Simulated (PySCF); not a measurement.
Cost of response and excited-state runs on SMILES N#Cc1cc[o+]cc1, [C$_{6}$H$_{4}$NO]+, charge +1

Geometry (Å), atoms numbered from 1 in this order:
```xyz
12

N     3.183    0.474    0.035
C     2.032    0.340    0.032
C     0.616    0.174    0.027
C    -0.233    1.297    0.012
C    -1.589    1.079    0.007
O    -2.084   -0.143    0.015
C    -1.320   -1.219    0.030
C     0.049   -1.116    0.036
H     0.159    2.316    0.005
H    -2.360    1.853   -0.004
H    -1.892   -2.150    0.036
H     0.666   -2.016    0.048
```

Total charge +1.

PySCF with density fitting, on 1 thread of an Arm Neoverse V1, shared host. Command: `OMP_NUM_THREADS=1 python excited_run.py task.json out`

Task: How long does each of these runs take, and how much memory?
- excited-state relaxation, PBE0/def2-SVP; state S1; TDDFT; grid level 1; writes grids
- excited-state relaxation, PBE0/def2-SVP; state T1; UKS; grid level 1

Result: 
```
                     run          level  basis functions  wall time  peak memory (GiB)
excited-state relaxation  PBE0/def2-SVP              132    2.1 min               0.94
excited-state relaxation  PBE0/def2-SVP              132      120 s               0.67
```
Times from a shared host are rough.
